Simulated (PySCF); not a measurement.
Na, charge +1, singlet; PySCF with BLYP/aug-cc-pVDZ.

A correct input:

PySCF was given this input:
```python
from pyscf import gto, scf, dft

mol = gto.Mole()
mol.atom = '''
    Na    0.000000    0.000000    0.000000
'''
mol.basis = 'aug-cc-pvdz'
mol.charge = 1
mol.spin = 0
mol.verbose = 4
mol.build()

mf = dft.RKS(mol)
mf.xc = 'blyp'
mf.kernel()
mf.analyze()
```

It converges to -162.08117 Eh.

Edit:
```diff
 mf.xc = 'blyp'
+mf.max_cycle = 2
 mf.kernel()
```

Question: What happens when this is run?

Answer: max_cycle is too small for the SCF. The run doesn't converge: `SCF not converged.`.

Edit:
```diff
 mol.charge = 1
-mol.spin = 0
+mol.spin = 2
 mol.build()
-mf = dft.RKS(mol)
+mf = dft.UKS(mol)
 mf.xc = 'blyp'
```

Question: What does the program do after this edit?

Answer: The spin was typed as 2, another state of the same parity. The run ends without an error, but with the wrong result: -160.75912 Eh against -162.08117 Eh for the correct input (829.6 kcal/mol). Signs: electrons (alpha, beta) 6, 4 in place of 5, 5; <S^2> 2.00 in place of 0.00.

Edit:
```diff
 mf = dft.RKS(mol)
-mf.xc = 'blyp'
+mf.xc = 'byp'
 mf.kernel()
```

Question: Predict the outcome of the edited job.

Answer: The functional is misspelt as byp. The program stops before any SCF cycle: `KeyError: "LibXCFunctional: name 'BYP' not found."`.
